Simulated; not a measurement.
Values are calculated unless marked as measured or tabulated.
All-electron atom: Db2+ in [Rn] 5f14 6d2 7s1.

Code: a radial shooting solver on a logarithmic mesh with Libxc functionals. Model: Dirac Kohn-Sham, PBE, spin-unpolarised, spherical densities, finite nucleus; open shells are shared between the two j in proportion to 2j + 1; Fermi nuclear charge, rms radius 5.96 fm (estimated from 0.836 A^(1/3) + 0.57 fm).

Energy parts (eV):
total: -1080790.52
kinetic: 1445511.44
electron-nucleus: -2901658.61
Hartree: 392137.20
exchange-correlation: -16780.54

Orbitals (lengths in bohr, moments of r in powers of bohr; <r^-3> diverges for s and p1/2):
| orbital | occ. | eigenvalue (eV) | <r^-3> | small-component weight |
|---|---|---|---|---|
| 1s1/2 | 2 | -161092.7 | - | 1.75e-01 |
| 2s1/2 | 2 | -31753.11 | - | 4.24e-02 |
| 2p1/2 | 2 | -30832.62 | - | 4.28e-02 |
| 2p3/2 | 4 | -23261.15 | 57770 | 3.38e-02 |
| 3s1/2 | 2 | -8354.849 | - | 1.48e-02 |
| 3p1/2 | 2 | -7916.296 | - | 1.49e-02 |
| 3p3/2 | 4 | -6112.935 | 15220 | 1.22e-02 |
| 3d3/2 | 4 | -5425.356 | 2743 | 1.21e-02 |
| 3d5/2 | 6 | -5093.440 | 1929 | 1.15e-02 |
| 4s1/2 | 2 | -2302.703 | - | 5.65e-03 |
| 4p1/2 | 2 | -2093.701 | - | 5.57e-03 |
| 4p3/2 | 4 | -1593.589 | 4316 | 4.54e-03 |
| 4d3/2 | 4 | -1265.958 | 751.3 | 4.32e-03 |
| 4d5/2 | 6 | -1180.051 | 511.0 | 4.09e-03 |
| 4f5/2 | 6 | -748.5792 | 135.6 | 3.74e-03 |
| 4f7/2 | 8 | -724.0473 | 124.3 | 3.65e-03 |
| 5s1/2 | 2 | -564.5653 | - | 2.04e-03 |
| 5p1/2 | 2 | -475.1257 | - | 1.93e-03 |
| 5p3/2 | 4 | -340.0117 | 1157 | 1.53e-03 |
| 5d3/2 | 4 | -209.4499 | 176.3 | 1.29e-03 |
| 5d5/2 | 6 | -189.7629 | 117.2 | 1.21e-03 |
| 5f5/2 | 6 | -42.4296 | 19.33 | 7.47e-04 |
| 5f7/2 | 8 | -39.0910 | 17.21 | 7.11e-04 |
| 6s1/2 | 2 | -100.6211 | - | 5.23e-04 |
| 6p1/2 | 2 | -72.1575 | - | 4.34e-04 |
| 6p3/2 | 4 | -49.3168 | 180.3 | 2.93e-04 |
| 6d3/2 | 0.8 | -19.5459 | 13.98 | 1.38e-04 |
| 6d5/2 | 1.2 | -18.0492 | 8.707 | 1.21e-04 |
| 7s1/2 | 1 | -20.6296 | - | 8.35e-05 |

The highest occupied level is 6d5/2 at -18.049 eV. The density falls to 0.001 e/bohr^3 at r = 4.12 bohr. Summed over all electrons, <r^2> = 60.28 bohr^2, which gives a Langevin (diamagnetic) susceptibility term of -47.7 x 10^-6 cm^3/mol. The electron density at the nucleus is 1.878e+07 e/bohr^3.

Timing: the calculation behind this took 0.23 s on one thread (processor not recorded).
